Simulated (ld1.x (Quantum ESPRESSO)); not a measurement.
U: PAW pseudisation with PBEsol, non-relativistic reference atom.

U (Z = 92), PAW, made with ld1.x (Quantum ESPRESSO) 7.5 (PBEsol, non-relativistic). Core [Xe] 4f14 5d10, reference 5f3 6s2 6p6 6d1 7s2 7p0. Waves: 6s (bound): rcut 2.15, rcutus 2.45 bohr; 7s (bound): rcut 2.15, rcutus 2.45 bohr; 6p (bound): rcut 3.00, rcutus 3.60 bohr; 7p (bound, empty): rcut 3.00, rcutus 3.60 bohr; 6d (bound): rcut 2.80, rcutus 3.75 bohr; 6d channel at 0.7 Ry: rcut 2.80, rcutus 3.75 bohr; 5f (bound): rcut 1.50, rcutus 1.65 bohr; 5f channel at -0.1 Ry: rcut 1.50, rcutus 1.65 bohr. Local part: all-electron potential smoothed inside 2.85 bohr (lloc = -1). Core correction: Bessel-smoothed model core, default radius (core density twice the valence density). Augmentation charge: BESSEL, radius 1.50 bohr.

All-electron outer shells of the reference configuration (PBEsol, non-relativistic, ld1.x):

| shell | level (eV) | outermost node (bohr) | outermost maximum (bohr) |
| --- | --- | --- | --- |
| 5p | -191.01 | 0.43 | 0.74 |
| 5d | -105.16 | 0.43 | 0.80 |
| 6s | -35.97 | 0.88 | 1.53 |
| 6p | -22.30 | 0.93 | 1.70 |
| 5f | -9.85 | 0.43 | 0.99 |
| 6d | -3.78 | 1.06 | 2.29 |
| 7s | -3.46 | 2.01 | 4.07 |
| 7p | -1.42 | 2.31 | 5.09 |

Results:

| Property | Result |
| --- | --- |
| Configuration tests | test run stopped at test 1 of 7 (negative rho) |
| Lowest eigenvalue of the overlap operator | -0.81 (d channel); it is negative, so in a basis up to 400 Ry S is not positive definite and the file is unfit for use |

The ghost test of this file was not conclusive. Its overlap operator is not positive definite in a basis up to 400 Ry (lowest eigenvalue s -0.27, p -0.33, d -0.81), so the file is unfit for use: the generalised eigenproblem breaks down once the basis is large enough, and its test numbers describe a broken file.

Generation and tests took about 1.3 s on one core of a shared server CPU.
